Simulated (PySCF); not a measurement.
Al(Cl)2(Me)(OH2) (CH5AlCl2O), SMILES O.[CH3][Al]([Cl])[Cl] (of its parts, which are bonded in the computed structure), neutral, multiplicity 1.

The structure is a stationary point at ωB97X-D3(BJ)/def2-SVP. The structure was generated by enumeration; whether it is a known compound was not checked.

The numbers are results of PySCF with B3LYP/def2-TZVP, not measurements.

Symmetry labels are those of the subgroup Cs that the program uses (full group Cs).

### Question
List the valence orbital energies around the gap with their symmetry. (An estimate is asked for; the answer gives what the named calculation found.)

### Answer

```
orbital  symmetry  energy (eV)
-------  --------  -----------
HOMO−7         A"       -10.80
HOMO−6         A'       -10.61
HOMO−5         A"        -9.74
HOMO−4         A'        -9.12
HOMO−3         A'        -8.81
HOMO−2         A"        -8.62
HOMO−1         A"        -8.32
HOMO           A'        -8.00
LUMO           A'        -0.81
LUMO+1         A'         0.52
LUMO+2         A"         1.19
LUMO+3         A'         1.35
```
